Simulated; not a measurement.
The numbers below are computed, except where a source is named.
All-electron atom: No IV in [Rn] 5f12 6f1 (not the ground configuration).

Level of theory: scalar-relativistic Kohn-Sham, r2SCAN, spin-polarised, spherical densities, finite nucleus; open shells are filled with parallel spins first (spin-orbit coupling, left out, can overturn this in heavy ions); meta-GGA in the generalised Kohn-Sham scheme; Fermi nuclear charge, rms radius 5.9 fm (estimated from 0.836 A^(1/3) + 0.57 fm) (a radial shooting solver on a logarithmic mesh with Libxc functionals).

Energy parts (eV):
| part | energy |
|---|---|
| total | -994390.97 |
| kinetic | 1228983.40 |
| electron-nucleus | -2568480.95 |
| Hartree | 360616.45 |
| exchange-correlation | -15509.87 |

Orbitals (lengths in bohr, moments of r in powers of bohr; <r^-3> diverges for s and p1/2):
| orbital | occ. | eigenvalue (eV) | <r^2> | <r^-3> |
|---|---|---|---|---|
| 1s down | 1 | -150139.0 | 0.0001927 | - |
| 1s up | 1 | -150139.0 | 0.0001927 | - |
| 2s up | 1 | -29327.07 | 0.002837 | - |
| 2s down | 1 | -29327.06 | 0.002837 | - |
| 2p up | 3 | -23350.92 | 0.002707 | 74760 |
| 2p down | 3 | -23350.92 | 0.002707 | 74760 |
| 3s up | 1 | -7687.456 | 0.01822 | - |
| 3s down | 1 | -7686.966 | 0.01822 | - |
| 3p up | 3 | -6062.071 | 0.02051 | 18940 |
| 3p down | 3 | -6061.541 | 0.02050 | 18940 |
| 3d up | 5 | -4869.224 | 0.01728 | 1884 |
| 3d down | 5 | -4868.815 | 0.01728 | 1884 |
| 4s up | 1 | -2109.575 | 0.08231 | - |
| 4s down | 1 | -2109.357 | 0.08233 | - |
| 4p up | 3 | -1579.718 | 0.09914 | 5261 |
| 4p down | 3 | -1579.596 | 0.09915 | 5259 |
| 4d up | 5 | -1122.816 | 0.1072 | 487.2 |
| 4d down | 5 | -1122.650 | 0.1072 | 487.0 |
| 4f up | 7 | -667.5984 | 0.1006 | 112.6 |
| 4f down | 7 | -667.2042 | 0.1006 | 112.6 |
| 5s up | 1 | -522.3401 | 0.3348 | - |
| 5s down | 1 | -521.0937 | 0.3342 | - |
| 5p up | 3 | -352.5637 | 0.4334 | 1362 |
| 5p down | 3 | -350.8691 | 0.4326 | 1367 |
| 5d up | 5 | -194.0252 | 0.5777 | 107.7 |
| 5d down | 5 | -192.0852 | 0.5774 | 108.1 |
| 6s up | 1 | -105.7884 | 1.553 | - |
| 6s down | 1 | -104.4780 | 1.568 | - |
| 6p up | 3 | -64.0993 | 2.379 | 230.0 |
| 6p down | 3 | -63.2909 | 2.398 | 225.8 |
| 5f up | 7 | -48.2770 | 1.121 | 14.65 |
| 5f down | 5 | -46.4798 | 1.137 | 14.55 |
| 6f up | 1 | -11.5514 | 22.05 | 0.3753 |

The highest occupied level is 6f up at -11.551 eV. The density falls to 0.001 e/bohr^3 at r = 4.55 bohr. The spin density at the nucleus is -3.38 e/bohr^3 (1s 0.09, 2s -1.37, 3s -23.34, 4s 29.64, 5s -74.38, 6s 65.98). Spin moment in Bohr magnetons: 3.

Time and hardware: the calculation behind this took 0.29 s (wall time) on one thread (processor not recorded).
